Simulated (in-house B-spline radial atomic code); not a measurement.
The outermost shell (largest non-relativistic mean radius) with and without relativity; Dirac values are averaged over j. Computed with a B-spline radial code for spherical atoms: non-relativistic Hartree-Fock and Dirac-Hartree-Fock, averages of the configuration (point nuclei without relativity, finite nuclei with it).

For ions that NIST doesn't list, the configuration is carried over from the isoelectronic series.

| ion | configuration | outermost shell | radius non-relativistic (bohr) | radius Dirac (bohr) | radius change (%) | level non-relativistic (eV) | level Dirac (eV) | spin-orbit splitting (eV) |
| --- | --- | --- | --- | --- | --- | --- | --- | --- |
| C3+ | [He] 2s1 | 2s | 1.28 | 1.2793 | -0.052441 | -64.355 | -64.385 | - |
| V3+ | [Ar] 3d2 | 3d | 1.1635 | 1.168 | 0.39192 | -46.080 | -45.83 | 0.072111 |
| Se3+ | [Ar] 3d10 4s2 4p1 | ? | ? | ? | ? | ? | ? | ? |
| Nb3+ | [Kr] 4d2 | 4d | 1.6983 | 1.7147 | 0.96946 | -36.851 | -36.359 | 0.1974 |
| In3+ | [Kr] 4d10 | 4d | 1.136 | 1.1437 | 0.67566 | -57.357 | -56.572 | 0.9668 |
| Xe3+ | [Kr] 4d10 5s2 5p3 | 5p | 2.0502 | 2.0259 | -1.1846 | -41.528 | -41.842 | 1.7119 |
| Au3+ | [Xe] 4f14 5d8 | 5d | 1.4056 | 1.4241 | 1.3114 | -48.769 | -47.313 | 1.8923 |
| Po3+ | [Xe] 4f14 5d10 6s2 6p1 | 6p | 2.4712 | 2.3824 | -3.5938 | -33.632 | -34.542 | 3.5354 |
| Ra3+ | [Xe] 4f14 5d10 6s2 6p5 | ? | ? | ? | ? | ? | ? | ? |
| U3+ | [Rn] 5f3 | ? | ? | ? | ? | ? | ? | ? |
| Cm3+ | [Rn] 5f7 | 6p | 1.7545 | 1.6438 | -6.3099 | -52.406 | -56.867 | 13.369 |
| Rf3+ | [Rn] 5f14 7s1 | 7s | 3.2751 | 2.7935 | -14.705 | -26.044 | -30.696 | - |
| Fl3+ | [Rn] 5f14 6d10 7s1 | 7s | 2.6534 | 2.0443 | -22.954 | -32.616 | -45.114 | - |
| Ts3+ | [Rn] 5f14 6d10 7s2 7p2 | 7p | 2.617 | 2.4158 | -7.6884 | -32.758 | -35.476 | 11.444 |

**Question.** Fill in the row of Se3+.

**Answer.** outermost shell: 4p; radius non-relativistic (bohr): 1.9121; radius Dirac (bohr): 1.9035; radius change (%): -0.45137; level non-relativistic (eV): -41.930; level Dirac (eV): -42.03; spin-orbit splitting (eV): 0.54887.

**Question.** Fill in the row of Ra3+.

**Answer.** outermost shell: 6p; radius non-relativistic (bohr): 2.0679; radius Dirac (bohr): 1.994; radius change (%): -3.5711; level non-relativistic (eV): -43.129; level Dirac (eV): -44.402; spin-orbit splitting (eV): 6.7238.

**Question.** Fill in the row of U3+.

**Answer.** outermost shell: 6p; radius non-relativistic (bohr): 1.872; radius Dirac (bohr): 1.779; radius change (%): -4.9665; level non-relativistic (eV): -48.921; level Dirac (eV): -51.801; spin-orbit splitting (eV): 10.004.

Timing: 28 timed runs behind this needed 0.02 to 3.3 s of wall time each (median 0.29 s), on one thread (processor not recorded).
